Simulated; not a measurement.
Reactions of CH5BBrN, SMILES `NCBBr`.

Isolated molecules relaxed with PBE0-D4/def2-TZVP; ΔE leaves out vibrations. CCSD(T)/CBS is the MP2 limit (def2-TZVPP, def2-QZVPP) plus CCSD(T) − MP2 in def2-TZVPP, frozen cores. This one scheme is used for every species. Double bonds are as drawn, so ΔE can hold a change between cis and trans. DFT in def2-TZVPP. For Br outer-core shells are correlated without core-valence functions, which leaves a few kJ/mol of doubt a bond. Scalar relativity is left out up to krypton. One conformer a species, not always the lowest.

```json
{"reaction": "`NCBBr` + `NC=C=S` → `S=C=CBBr` + `NCN`", "PBE0-D4 (kcal/mol)": "-19.9", "r2SCAN-D4 (kcal/mol)": "-21.5", "CCSD(T)/CBS(def2) (kcal/mol)": "-20.0"}
{"reaction": "`NCBBr` + `C/C(Cl)=C/F` → `NCBCl` + `C/C(Br)=C\\F`", "PBE0-D4 (kcal/mol)": "-2.8", "r2SCAN-D4 (kcal/mol)": "-3.0", "CCSD(T)/CBS(def2) (kcal/mol)": "-3.0"}
{"reaction": "`NCBBr` + `F/C=C/F` → `NCB/C=C/F` + `FBr`", "PBE0-D4 (kcal/mol)": "48.3", "r2SCAN-D4 (kcal/mol)": "48.1", "CCSD(T)/CBS(def2) (kcal/mol)": "48.8"}
{"reaction": "`NCBBr` + `CCN` → `BBr` + `CCNCN`", "PBE0-D4 (kcal/mol)": "14.7", "r2SCAN-D4 (kcal/mol)": "14.8", "CCSD(T)/CBS(def2) (kcal/mol)": "13.6"}
{"reaction": "`NCBBr` + `OCBF` → `OCBBr` + `NCBF`", "PBE0-D4 (kcal/mol)": "-0.6", "r2SCAN-D4 (kcal/mol)": "-0.6", "CCSD(T)/CBS(def2) (kcal/mol)": "-0.4"}
```

Largest T1 diagnostic: 0.016, for `NC=C=S`.

Wall times of runs on species here (2 to 15 atoms): PBE0-D4/def2-TZVPP single point (16 runs), 0.45 to 4 s each; PBE0-D4/def2-TZVP vibrational analysis (11 runs), 7 s to 2.5 min each. They ran on 2 to 4 threads of various AMD EPYC, Arm Neoverse and Intel Xeon processors (where recorded). Some hosts were shared, so the times are rough. The program was a development build.
